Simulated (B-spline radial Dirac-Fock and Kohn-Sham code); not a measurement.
Magnetic form factor of the 3d shell of Lr⁸¹⁺

System: Lr⁸¹⁺, configuration [Ar] 3d4.

Calculated with a radial atomic solver, using configuration-average Dirac-Fock orbitals. ⟨j_K⟩ is the integral of the 3d radial density with the spherical Bessel function j_K(4πsr), s = sin θ/λ.

```
s (Å⁻¹)    ⟨j0⟩    ⟨j2⟩    ⟨j4⟩
      0  1.0000  0.0000  0.0000
   0.05  0.9997  0.0001  0.0000
    0.1  0.9989  0.0004  0.0000
   0.15  0.9976  0.0010  0.0000
    0.2  0.9957  0.0017  0.0000
   0.25  0.9933  0.0027  0.0000
    0.3  0.9904  0.0038  0.0000
   0.35  0.9869  0.0052  0.0000
    0.4  0.9829  0.0068  0.0000
   0.45  0.9784  0.0086  0.0000
    0.5  0.9734  0.0106  0.0000
    0.6  0.9620  0.0151  0.0001
    0.7  0.9486  0.0203  0.0002
    0.8  0.9334  0.0262  0.0003
    0.9  0.9165  0.0328  0.0005
      1  0.8979  0.0399  0.0007
    1.1  0.8779  0.0475  0.0010
    1.2  0.8564  0.0556  0.0014
    1.4  0.8097  0.0727  0.0025
    1.6  0.7590  0.0908  0.0040
```

Radial moments of the shell: ⟨r²⟩ = 0.01461, ⟨r⁴⟩ = 0.0003569, ⟨r⁶⟩ = 1.311e-05 in powers of bohr.
